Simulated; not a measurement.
`C[BH][AlH][SiH2]C` + `[AlH2][SiH]([SiH3])Cl` → `CB[SiH]([SiH3])Cl` + `C[SiH2][AlH][AlH2]`  (redistribution)

Calculated with an electronic-structure code (gas phase, PBE0-D4/def2-TZVP geometries, no zero-point term in ΔE). CCSD(T)/CBS adds triple-zeta CCSD(T) − MP2 to the extrapolated MP2 energy (def2 sets, frozen cores). Functionals use def2-TZVPP. Each species was taken in one conformer, which may not be the lowest.

`C[BH][AlH][SiH2]C`:

```xyz
15

C    -0.411   -2.653   -0.827
B    -0.951   -1.257   -1.264
Al   -1.619    0.308    0.008
Si   -0.033    1.893    1.041
C     1.776    1.560    0.625
H    -0.658   -2.994    0.179
H    -0.614   -3.451   -1.548
H     0.685   -2.519   -0.855
H    -0.881   -1.026   -2.447
H    -3.174    0.518    0.317
H    -0.196    1.862    2.528
H    -0.371    3.292    0.629
H     1.944    1.624   -0.453
H     2.432    2.284    1.114
H     2.072    0.561    0.952
```

`[AlH2][SiH]([SiH3])Cl`:

```xyz
10

Al    1.149    1.932    0.373
Si    0.721   -0.484    0.246
Si   -1.480   -1.008   -0.365
Cl    1.981   -1.379   -1.150
H     2.108    2.639   -0.671
H     0.414    2.774    1.501
H     0.989   -1.153    1.553
H    -1.666   -2.477   -0.488
H    -1.805   -0.366   -1.668
H    -2.411   -0.477    0.669
```

`CB[SiH]([SiH3])Cl`:

```xyz
13

C     1.896   -0.506   -1.273
B     0.725   -1.027   -0.407
Si   -0.062   -0.015    1.135
Si   -2.172    0.841    0.565
Cl    1.123    1.601    1.695
H     2.493   -1.291   -1.743
H     1.389    0.013   -2.107
H     2.539    0.236   -0.798
H     0.164   -2.046   -0.709
H    -0.214   -0.880    2.338
H    -3.101   -0.277    0.245
H    -2.050    1.717   -0.631
H    -2.729    1.633    1.692
```

`C[SiH2][AlH][AlH2]`:

Cartesian coordinates in Å:
```
C -1.333 -0.065 -1.506
Si 0.401 0.659 -1.362
Al 1.451 0.344 0.848
Al 0.275 -0.864 2.811
H -1.322 -1.142 -1.322
H -1.748 0.103 -2.503
H -2.008 0.393 -0.778
H 0.343 2.120 -1.678
H 1.270 0.047 -2.415
H 2.928 0.931 1.026
H -0.641 -0.082 3.859
H 0.384 -2.443 3.020
```

Task: Is it downhill or uphill in electronic energy at CCSD(T)/CBS, and by how much? (Estimate.)

Result: the program gave: Downhill: ΔE = -21.3 kJ/mol.

Task: What do these levels give: PBE0-D4, B2PLYP, PBE, r2SCAN, PBE0, HF/def2-TZVPP, MP2/def2-TZVPP, CCSD/def2-TZVPP, CCSD(T)/def2-TZVPP, HF/def2-QZVPP, SCS-MP2/def2-QZVPP, MP2/CBS(def2)? (Estimate.)

Result: Computed: PBE0-D4 -23.4, B2PLYP -20.4, PBE -21.6, r2SCAN -21.9, PBE0 -22.4, HF/def2-TZVPP -22.5, MP2/def2-TZVPP -21.7, CCSD/def2-TZVPP -23.1, CCSD(T)/def2-TZVPP -23.0, HF/def2-QZVPP -22.1, SCS-MP2/def2-QZVPP -20.2, MP2/CBS(def2) -19.9 kJ/mol.

Largest T1 diagnostic among the species: 0.012.

Wall times of runs on species here (10 to 15 atoms): PBE0-D4/def2-TZVPP single point (4 runs), 1.9 to 6.5 s each; MP2/def2-QZVPP single point (4 runs), 14 to 45 s each; PBE0-D4/def2-TZVP relaxation (4 runs), 32 s to 3.1 min each; PBE0-D4/def2-TZVP vibrational analysis (2 runs), 88 s to 4.3 min each; CCSD(T)/def2-TZVPP single point (4 runs), 37 s to 22 min each. They ran on 2 to 4 threads of Arm Neoverse V1 or Intel Xeon Platinum 8581C. The hosts were shared, and the program was a development build.
